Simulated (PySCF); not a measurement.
Predicted microwave data (PBE0/pcSseg-1 in PySCF (dipole) on a GFN2-xTB geometry, gas phase) for one isomer of C2H12FPSi3:

| Quantity | Value |
| --- | --- |
| Rotational constants | A = 1356, B = 796.9, C = 542.8 MHz |
| Dipole components | \|μa\| = 0.13 D, \|μb\| = 1.08 D, \|μc\| = 1.05 D |
| Inertial defect | -75.83 u·Å² |
| κ | -0.37 |

Question: Which structure is it? (One computed conformer of each.)
A. `[CH3:1][CH2:2][Si@@H:3]([F:4])[Si@@H:5]([SiH3:6])[PH2:7]` with C1–C2–Si3–F4 -73°, C2–Si3–Si5–Si6 -72°, Si3–Si5–P7–H 74° and 167°
B. `[CH3:1][CH2:2][SiH2:3][P:4]([SiH3:5])[SiH2:6][F:7]` with C1–C2–Si3–P4 -179°, C2–Si3–P4–Si5 -172°, Si3–P4–Si6–F7 67°
C. `[CH3:1][SiH:2]([CH3:3])[P:4]([SiH3:5])[SiH2:6][F:7]` with C1–Si2–P4–Si5 67°, Si2–P4–Si6–F7 66°
D. `[CH3:1][Si@@H:2]([PH2:3])[C@@H:4]([SiH3:5])[SiH2:6][F:7]` with C1–Si2–P3–H -70° and -163°, C1–Si2–C4–Si5 -52°, Si2–C4–Si6–F7 -59°

Answer: B. It is CC[SiH2]P([SiH3])[SiH2]F, an asymmetric top, point group C1. The candidates at the same level (rigid rotor, commonest isotopes):

| SMILES | A (MHz) | B (MHz) | C (MHz) | μa (D) | μb (D) | μc (D) | Δ (u·Å²) | point group | rotor |
| --- | --- | --- | --- | --- | --- | --- | --- | --- | --- |
| CC[Si@@H](F)[Si@@H]([SiH3])P | 1188 | 825.5 | 685.8 | 0.59 | 1.13 | 0.15 | -300.58 | C1 | asymmetric top |
| C[Si@@H](P)[C@@H]([SiH3])[SiH2]F | 1607 | 723.4 | 631.6 | 0.36 | 0.07 | 1.41 | -212.96 | C1 | asymmetric top |
| CC[SiH2]P([SiH3])[SiH2]F | 1356 | 796.9 | 542.8 | 0.13 | 1.08 | 1.05 | -75.83 | C1 | asymmetric top |
| C[SiH](C)P([SiH3])[SiH2]F | 1192 | 1029 | 600.3 | 1.53 | 0.82 | 0.93 | -73.25 | C1 | asymmetric top |

`CC[Si@@H](F)[Si@@H]([SiH3])P` has C 26 % too high; `C[SiH](C)P([SiH3])[SiH2]F` has B 29 % too high; `C[Si@@H](P)[C@@H]([SiH3])[SiH2]F` has A 19 % too high. No structure here is proved a minimum.

Cost: 4 timed runs behind this (PBE0/pcSseg-1 NMR shielding; inputs of 19 atoms) took 69 to 72 s of wall time each, on one thread of Arm Neoverse N1. The hosts were shared with other jobs.
